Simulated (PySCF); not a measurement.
The PySCF input:
```python
from pyscf import gto, scf, mp

mol = gto.Mole()
mol.atom = '''
    O     0.07094020    0.00288768    0.03133554
    H    -0.02512652    0.80502202   -0.52984156
    H     0.02737561   -0.82471664   -0.49851471
    H    -0.56977067   -0.00340678    0.77767195
'''
mol.basis = 'cc-pvtz'
mol.charge = 1
mol.verbose = 4
mol.max_memory = 1800
mol.build()

mf = scf.RHF(mol)
mf.kernel()

pt = mp.MP2(mf, frozen=1)
pt.kernel()
print('E(MP2) = %.10f' % pt.e_tot)
```

Q: What does this run give for the total energy, nuclear repulsion energy, MP2 correlation energy, SCF-reference Mulliken (on the basis functions themselves) charges in atom order, SCF-reference HOMO energy, SCF-reference HOMO-LUMO gap?

A: 
The total energy is -76.5961 Eh, the nuclear repulsion energy is 13.8848 Eh and the MP2 correlation energy is -0.2575 Eh. The SCF-reference Mulliken (on the basis functions themselves) charges in atom order comes out as O1 -0.03, H2 0.34, H3 0.34, H4 0.34. The SCF-reference HOMO energy is -25.92 eV and the SCF-reference HOMO-LUMO gap is 21.96 eV.
